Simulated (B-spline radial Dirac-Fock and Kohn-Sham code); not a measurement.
Form factor and incoherent scattering function of Er⁶³⁺

System: the Er⁶³⁺ ion, configuration [He] 2s2 2p1.

The run's input, task.json:

```json
{"items": [{
  "Z": 68,
  "q": 63,
  "cfg": [[1, 0, 2], [2, 0, 2], [2, 1, 1]],
  "A": 166,
  "rrms": 5.2516,
  "do": ["scatter"],
  "s": [0.0, 0.07, 0.09, 0.11, 0.13, 0.16, 0.2, 0.25, 0.31, 0.39, 0.48, 0.59, 0.74, 0.91, 1.13, 1.4, 1.73, 2.15, 2.66, 3.3, 4.08, 5.06, 6.27],
  "pz": [0, 0.1, 0.2, 0.3, 0.4, 0.5, 0.6, 0.8, 1.0, 1.2, 1.4, 1.6, 1.8, 2.0, 2.5, 3.0, 4.0, 5.0, 7.0, 10.0, 15.0, 20.0, 30.0, 40.0, 60.0, 100.0],
  "hv_scatter": [2000, 5000, 8047.8, 17479.3, 30000, 50000, 100000, 200000]
}]}
```

Launch: `python xray_run.py task.json out`

These are calculated numbers from a radial B-spline solver; the model is relativistic Hartree-Fock (Dirac-Fock) wave functions, averaged over the configuration. f₀ is the Fourier transform of the spherical electron density, S the Waller-Hartree incoherent function, and s = sin θ/λ.

```
s (Å⁻¹)     f₀      S
      0  5.000  0.000
   0.07  4.999  0.001
   0.09  4.999  0.002
   0.11  4.998  0.004
   0.13  4.997  0.005
   0.16  4.996  0.007
    0.2  4.993  0.012
   0.25  4.989  0.018
   0.31  4.983  0.028
   0.39  4.974  0.044
   0.48  4.960  0.066
   0.59  4.940  0.099
   0.74  4.906  0.155
   0.91  4.860  0.231
   1.13  4.786  0.349
    1.4  4.678  0.518
   1.73  4.522  0.755
   2.15  4.292  1.085
   2.66  3.983  1.497
    3.3  3.575  1.985
   4.08  3.093  2.484
   5.06  2.566  2.939
   6.27  2.079  3.299
```

f₀ starts at the number of electrons, 5, and has fallen to half at s ≈ 5.22 Å⁻¹. The sum of ⟨r²⟩ over the electrons is 0.02354 bohr².
